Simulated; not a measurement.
Gas-phase electronic energies from the program, PBE0-D4/def2-TZVP geometries. CCSD(T)/CBS adds triple-zeta CCSD(T) − MP2 to the extrapolated MP2 energy (def2 sets, frozen cores). This one scheme is used for every species. DFT in def2-TZVPP. B3LYP here is the variant with VWN-RPA as its local correlation; programs differ in this. def2 core potentials past Kr. For Sb outer-core shells are correlated without core-valence functions, which leaves a few kJ/mol of doubt a bond. Each species was taken in one conformer, which may not be the lowest.

Reaction (ligand exchange at the Sb–C bond): `CB[CH2][SbH2]` + CH₃SH → `C[S][SbH2]` + `CBC`

```json
{"level": "PBE-D4", "ΔE (kcal/mol)": "-8.6", "difference from CCSD(T)/CBS": "-1.3"}
{"level": "PBE0-D4", "ΔE (kcal/mol)": "-8.7", "difference from CCSD(T)/CBS": "-1.4"}
{"level": "ωB97X-V", "ΔE (kcal/mol)": "-9.0", "difference from CCSD(T)/CBS": "-1.7"}
{"level": "ωB97M-V", "ΔE (kcal/mol)": "-8.4", "difference from CCSD(T)/CBS": "-1.1"}
{"level": "B2PLYP", "ΔE (kcal/mol)": "-9.0", "difference from CCSD(T)/CBS": "-1.7"}
{"level": "r2SCAN", "ΔE (kcal/mol)": "-9.2", "difference from CCSD(T)/CBS": "-1.9"}
{"level": "PBE0", "ΔE (kcal/mol)": "-9.4", "difference from CCSD(T)/CBS": "-2.1"}
{"level": "B3LYP", "ΔE (kcal/mol)": "-10.7", "difference from CCSD(T)/CBS": "-3.4"}
{"level": "HF/def2-TZVPP", "ΔE (kcal/mol)": "-12.2", "difference from CCSD(T)/CBS": "-4.9"}
{"level": "MP2/def2-TZVPP", "ΔE (kcal/mol)": "-5.8", "difference from CCSD(T)/CBS": "1.5"}
{"level": "SCS-MP2/def2-TZVPP", "ΔE (kcal/mol)": "-6.7", "difference from CCSD(T)/CBS": "0.6"}
{"level": "HF/def2-QZVPP", "ΔE (kcal/mol)": "-12.3", "difference from CCSD(T)/CBS": "-5.0"}
{"level": "SCS-MP2/def2-QZVPP", "ΔE (kcal/mol)": "-7.6", "difference from CCSD(T)/CBS": "-0.3"}
{"level": "HF/CBS(def2)", "ΔE (kcal/mol)": "-12.3", "difference from CCSD(T)/CBS": "-5.0"}
{"level": "MP2/CBS(def2)", "ΔE (kcal/mol)": "-7.2", "difference from CCSD(T)/CBS": "0.1"}
{"level": "CCSD/CBS(def2)", "ΔE (kcal/mol)": "-8.0", "difference from CCSD(T)/CBS": "-0.7"}
{"level": "CCSD(T)/CBS", "ΔE (kcal/mol)": "-7.3", "difference from CCSD(T)/CBS": "0"}
```

Largest T1 diagnostic among the species: 0.013.

In def2-TZVPP, CCSD(T) changes the Hartree–Fock value by +6.2 kcal/mol (the triples alone add +0.7 kcal/mol) and MP2 changes it by +6.4 kcal/mol. The D4 term adds +1.1 kcal/mol with B3LYP and +0.6 kcal/mol with PBE0; it sums over pairs of atoms, weighted by their polarisabilities, and B3LYP, whose exchange is more repulsive, gets the larger term.

CCSD(T)/CBS has its own doubt, a few kJ/mol and more with outer-core shells, so smaller differences from it don't rank the levels.

Wall-clock times of runs on species here (6 to 12 atoms): PBE-D4/def2-TZVPP single point (4 runs), 0.4 to 3.5 s each on 2 to 4 threads; wB97X-V/def2-TZVPP single point (4 runs), 0.9 to 12 s each on 2 to 4 threads; wB97M-V/def2-TZVPP single point (4 runs), 1.1 to 18 s each on 2 to 4 threads; CCSD(T)/def2-QZVPP single point, 14 s on 4 threads; PBE0-D4/def2-TZVP relaxation (4 runs), 2.7 to 77 s each on 2 to 4 threads; PBE0-D4/def2-TZVP vibrational analysis (3 runs), 7.5 s to 2.2 min each on 2 to 4 threads. They ran on various Arm Neoverse and Intel Xeon processors (where recorded). Some hosts were shared, so the times are rough. The program was a development build.
